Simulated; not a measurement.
Ru(C6H6)Cl2(py) (C₁₁H₁₁Cl₂NRu), relaxed as a singlet with RKS PBE-D4/def2-SVP, starting from the GFN2-xTB geometry. Force threshold 0.03 eV/Å.

In the def2 sets Ru takes a core potential; there is no spin–orbit coupling. The restricted singlet is unstable towards broken spin symmetry in Hartree–Fock (as tested in another run); at PBE-D4/def2-SVP this wasn't settled.

Start:

```xyz
26

Ru    0.7619    0.3720    0.7055
C    -1.3347    0.4638    1.5955
C    -0.7809   -0.8058    1.9276
C     0.4437   -0.8740    2.6000
C     1.1215    0.3196    2.9728
C     0.5706    1.5635    2.6488
C    -0.6731    1.6414    1.9643
H    -2.3130    0.5139    1.1290
H    -1.3373   -1.7101    1.7092
H     0.8548   -1.8339    2.8889
H     2.0413    0.2581    3.5434
H     1.0618    2.4771    2.9655
H    -1.1210    2.6081    1.7707
Cl    2.7205   -0.8025    0.2021
Cl    1.7491    2.2057   -0.3645
N     0.1393   -0.1649   -1.1118
C    -0.4349    0.7270   -1.9258
C    -0.8645    0.4037   -3.1994
C    -0.7033   -0.8938   -3.6604
C    -0.1224   -1.8204   -2.8085
C     0.2817   -1.4207   -1.5483
H    -0.5229    1.7391   -1.5480
H    -1.3101    1.1654   -3.8188
H    -1.0180   -1.1734   -4.6536
H     0.0277   -2.8431   -3.1147
H     0.7622   -2.1159   -0.8698
```

**Question.** Estimate the energy that the relaxation releases and the steps that it takes.

**Answer.** 48.1 kJ/mol, in 20 steps; 58 s on 2 threads of AMD EPYC 7R13 on a shared host and a share (18 GiB) of an NVIDIA H100 80GB HBM3. The force fell under the threshold at step 6, but the optimiser went on and released 0.012 eV more. No frequencies were taken in this run, so the end may be a saddle point.

**Question.** Does the start keep its bonding?

**Answer.** By distances, no bond broke or formed. The bond that changes most is Ru1–C4, from 2.29 to 2.17 Å (atoms count from 1).

**Question.** Predict the relaxed structure.

**Answer.** 
```xyz
26

Ru    0.775    0.259    0.892
C    -1.288    0.116    1.506
C    -0.593   -1.010    2.064
C     0.613   -0.771    2.792
C     1.081    0.562    3.041
C     0.352    1.662    2.490
C    -0.859    1.460    1.755
H    -2.141   -0.059    0.831
H    -0.912   -2.037    1.835
H     1.243   -1.625    3.082
H     2.051    0.727    3.529
H     0.783    2.673    2.548
H    -1.379    2.311    1.291
Cl    2.553   -1.249    0.394
Cl    2.060    2.004   -0.101
N     0.153   -0.142   -1.077
C    -0.240    0.866   -1.890
C    -0.746    0.624   -3.172
C    -0.841   -0.697   -3.632
C    -0.411   -1.732   -2.790
C     0.086   -1.418   -1.521
H    -0.091    1.880   -1.490
H    -1.051    1.474   -3.799
H    -1.235   -0.915   -4.636
H    -0.447   -2.784   -3.110
H     0.487   -2.178   -0.834
```
Bond lengths: 10 × C–C 1.40 to 1.44 Å; 6 × C–Ru 2.16 to 2.20 Å; 2 × Cl–Ru 2.38 Å; 2 × C–N 1.35 Å; 1 × N–Ru 2.10 Å; 11 × C–H 1.10 Å.
